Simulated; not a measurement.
Reactions of CH6FNOSi (`N[SiH2]C(O)F`).

Computed with an electronic-structure code on PBE0-D4/def2-TZVP structures; ΔE is electronic, products minus reactants. CCSD(T)/CBS adds triple-zeta CCSD(T) − MP2 to the extrapolated MP2 energy (def2 sets, frozen cores). This one scheme is used for every species, atoms too. Open shells (•) are unrestricted, without spin–orbit coupling. Spin–orbit coupling would lower the free atoms: a little for C, F, O, Si. Bonds to Br are less sure, by a few kJ/mol each and by 10 to 20 or more in all where they break to atoms, as the def2 sets lack core-valence functions. Scalar relativity is left out up to krypton. One conformer a species, not always the lowest.

Q: Order these by ΔE at CCSD(T)/CBS, lowest first. (Best estimate.)
A. `N[SiH2]C(O)F` + H₂S → `OC(F)[SiH2]S` + NH₃
B. `N[SiH2]C(O)F` + H₂ → `N[SiH2]CO` + H–F
C. `N[SiH2]C(O)F` + silanol → `N[SiH2]O[SiH3]` + `OCF`
D. `N[SiH2]C(O)F` → C• + F• + 6 H• + N• + O• + Si•
E. `N[SiH2]C(O)F` + HBr → `OC(F)[SiH2]Br` + NH₃
F. `N[SiH2]C(O)F` + H₂ → `OC(F)[SiH3]` + NH₃
G. `N[SiH2]C(O)F` + ethanol → `CCOC(O)F` + `N[SiH3]`
H. `N[SiH2]C(O)F` + CH₄ → `C[SiH2]C(O)F` + NH₃

A: C (-1.51 eV), B (-0.75 eV), E (-0.41 eV), A (-0.11 eV), G (+0.02 eV), F (+0.39 eV), H (+0.60 eV), D (+40.40 eV).

Largest T1 diagnostic: 0.012, for `OC(F)[SiH2]S`.

Wall-clock times of runs on species here (2 to 13 atoms): PBE0-D4/def2-TZVP relaxation (18 runs), 0.15 to 36 s each on 2 to 4 threads, plus one NVIDIA H100 GPU for one of the runs; PBE0-D4/def2-TZVP vibrational analysis (13 runs), 0.15 s to 3.1 min each on 2 to 4 threads. They ran on various AMD EPYC and Arm Neoverse processors (where recorded). Some hosts and some GPUs were shared, and the program was a development build.
